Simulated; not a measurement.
Fractional charge and spin in the 7s shell of livermorium: the spin-up occupation runs from 0 to 1 and the spin-down occupation from 0 to 1; the fullest corner is Lv, [Rn] 5f14 6d10 7p(up 2, down 2) 7s(up 1, down 1). Calculated with a radial shooting solver on a logarithmic mesh with Libxc functionals: scalar-relativistic Kohn-Sham, r2SCAN, spin-polarised, spherical densities, finite nucleus; meta-GGA in the generalised Kohn-Sham scheme; Fermi nuclear charge, rms radius of each element as measured or else 0.836 A^(1/3) + 0.57 fm. Energy (eV) above the fullest corner. The planes named below are the two flat planes that join the four corners, with an edge along up + down = one added electron.

down \ up,0,0.25,0.5,0.75,1
0,62.843,52.827,43.393,34.537,26.253
0.25,52.827,43.493,34.732,26.537,18.899
0.5,43.393,34.732,26.633,19.086,12.082
0.75,34.537,26.537,19.086,12.173,5.787
1,26.253,18.899,12.082,5.787,0.000

Corners above the fullest one (they belong to Lv+ and the next ion): (up 1, down 0) 26.253 eV, (up 0, down 1) 26.253 eV, (up 0, down 0) 62.843 eV. With half an added electron in each spin the energy lies 0.380 eV from the planes, and with half an added electron in spin up alone -1.155 eV. The planes are only a guide here: the flat-plane condition holds for ground states with one frontier orbital, while this shell lies below other occupied shells, so the corners above the fullest one are inner-hole states and not the ground states of those ions.

Run times: 15 timed runs behind this took 0.43 to 5 s of wall time each (median 0.43 s), on one thread (processor not recorded).
